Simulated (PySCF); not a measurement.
Species: C₂H₇AlIN.
Bonds: C1–N2, N2–C3, N2–Al4, Al4–I5. Hydrogens: H6, H7, H8 on C1; H9, H10, H11 on C3; H12 on Al4.

Theory: PBE0-D3(BJ)/def2-SVP geometry optimisation, gas phase, def2 core potentials past Kr in PySCF 2.14.0.

Question: List the bond lengths, angles and torsions at this level.

Answer: 
| bond | length (pm) |
| --- | --- |
| C1–N2, N2–C3 | 144.3 |
| N2–Al4 | 177.8 |
| Al4–I5 | 248.1 |
| C1–H6 and 5 like bonds | 110.5 |
| Al4–H12 | 157.6 |

Bonds in one row agree within 1 pm and their mean is given. A selection of angles:
| angle | degrees |
| --- | --- |
| N2–C1–H6 | 111.7 |
| H6–C1–H7 | 107.1 |
| C1–N2–C3 | 112.8 |
| C1–N2–Al4 | 120.7 |
| C3–N2–Al4 | 126.4 |
| N2–Al4–I5 | 119.0 |
| N2–Al4–H12 | 119.8 |
| I5–Al4–H12 | 121.2 |

Torsions: C1–N2–Al4–I5 180° (antiperiplanar).

Al4 (aluminium bonded to I, N and H) is planar (angles 121.2°, 119.8° and 119.0°, sum 360.0°, 0.00 Å off the plane of its three neighbours). N2 (nitrogen bonded to Al and 2 C) is planar (angles 126.4°, 120.7° and 112.8°, sum 360.0°, 0.00 Å off the plane of its three neighbours). Of the pairs four or more bonds apart, I5···H11 is among the closest relative to their van der Waals radii: 3.25 Å, 102 % of the sum of Bondi's values. The 5 heavy atoms lie in one plane (0.001 Å rms).

Point group: Cs (tolerance 0.08 Å). Whether it is a minimum is left open (no frequencies).

Time and hardware: the PBE0-D3(BJ)/def2-SVP geometry optimisation behind this (12 atoms in its input) needed 34 s of wall time on one thread of Arm Neoverse V2, with a peak memory of 0.51 GiB. The host was shared with other jobs.
